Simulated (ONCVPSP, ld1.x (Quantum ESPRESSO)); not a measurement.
Hardness and transferability of assorted potentials

Generated with ld1.x 7.5 (TM, RRKJ, ultrasoft, PAW), atompaw 4.2 or ONCVPSP 4.0.1. The cutoff is in Ry: for ld1.x and atompaw files where the sum of valence levels is converged to 10 mRy in a Bessel basis, for ONCV files where the hardest occupied wave has 1 mHa per electron of residual kinetic energy. The error is the largest all-electron minus pseudo excitation energy over each file’s own test configurations (ionisations up to +4, promotions, holes and added fractions of an electron), all of which were solved. The labels leave out finer settings (local radius, basis sizes, second energies), which also bear on the numbers. Spin-polarised tests are not counted. The rows are a selection from randomly drawn settings: files with unsolved tests, undetermined cutoffs or missed reference levels are left out.

A true bound ghost makes a file unfit for plane-wave use even where its test errors are small: the radial tests pick states by their node count and pass the ghost by.

```csv
element,potential,cutoff (Ry),largest error (meV),bound ghosts
Ne,"ONCV, BLYP, scalar-relativistic, rc 0.60/1.10 (sp), local smoothed, core correction yes, reference 2s2 2p4, qcut 9.4/10.6, projectors 1/1",509,+150,none
Mg,"ONCV, PBE, scalar-relativistic, rc 1.45/0.75/1.50 (spd), local smoothed, core correction yes, reference 2s2 2p6 3s2, qcut 6.6/18.6/6.5, projectors 2/2/2",252,-55,none
Mg,"ONCV, PBEsol, scalar-relativistic, rc 0.95/1.20/1.10 (spd), local smoothed, core correction no, reference 2s2 2p6 3s2, qcut 14.8/9.2/7.6, projectors 3/2/2",140,-238,none
Ti,"ONCV, Wu-Cohen, fully relativistic, rc 2.00/2.15/1.95 (spd), local smoothed, core correction yes, reference 3s2 3p6 3d2 4s1.5 4p0.5, qcut 5.6/7.3/7.4, projectors 2/2/2",47,+14,none
Fe,"ONCV, PBE, scalar-relativistic, rc 1.60/0.85/1.40/1.25 (spdf), local smoothed, core correction yes, reference 3s2 3p6 3d6 4s1.75, qcut 7.3/10.3/12.4/8.1, projectors 3/2/2/1",115,+20,none
Zn,"ONCV, PBE, scalar-relativistic, rc 1.35/0.90/0.90 (spd), local smoothed, core correction yes, reference 3s2 3p6 3d10 4s2, qcut 8.6/14.4/20.6, projectors 3/2/2",273,-11,none
Sr,"ONCV, LDA (Perdew-Wang 92), scalar-relativistic, rc 2.05/2.05/1.70 (spd), local smoothed, core correction yes, reference 4s2 4p6 5s1, qcut 6.3/7.5/6.2, projectors 2/3/2",28,-2.0,none
I,"PAW, PBEsol, scalar-relativistic, rc 1.85/1.90/1.15 (spd), local smoothed, core correction yes, reference 4d10 5s2 5p5",120,-75,none
```

Problem. Fill in the row for Np: ONCV, PBE, scalar-relativistic, rc 2.45/2.45/3.65/1.10 (spdf), local smoothed, core correction yes, reference 5f4 6s2 6p6 6d1.5 7s1.5, qcut 5.6/5.6/4/8.8, projectors 2/2/3/2.

Solution. cutoff 398 Ry, largest error -101 meV, bound ghosts: s, p.

Run times: 9 timed runs behind this took 1.9 to 10 s of wall time each (median 6 s), on one thread (processor not recorded).
